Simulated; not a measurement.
Input (PBE0/def2-QZVPP): A basis named .json is the Basis Set Exchange file of that set.

Input:
```yaml
crystal:
  periodic: [false, false, false]
  atoms:
    - {symbol: Na, position_ang: [-0.00000000, -0.00000000, -0.90343180]}
    - {symbol: F, position_ang: [0.00000000, 0.00000000, 1.10419443]}
basis:
  gaussian:
    orbitals: def2-QZVPP.json
hamiltonian:
  xc: {name: PBE0}
total_charge: -1
magnetization: {spin_polarized: true, initial_magnetization: 1}
```

Output:

```
WARN dft: RAYON_NUM_THREADS=1 ignored (pool sized by the plan → 1); use --threads N
Functional definition: PBE0
integrals: 0.02 GiB planned
530 factors; their error is unknown
mean field: 0.34 GiB planned
mean field evaluation 1: about -6955.0330 eV, gradient 1.6e2 eV
mean field evaluation 2: about -6995.5431 eV, gradient 2.3e2 eV
mean field evaluation 4: about -7129.0725 eV, gradient 1.7e1 eV
mean field evaluation 8: about -7130.8736 eV, gradient 7.7e-2 eV
mean field evaluation 16: about -7130.9030 eV, gradient 4.6e-5 eV
mean field -7130.90298481 eV, -262.0558511922 hartree, gradient 4.6e-5 eV, S^2 0.750078; 2 other end points of the search recorded, 0 dependent functions left out
reference -7130.90302174 eV, -262.0558525493 hartree; 11, 10 occupied and 104, 105 virtual orbitals, 530 factors
Total energy: -7130.90302174 eV, -262.0558525493 hartree
```
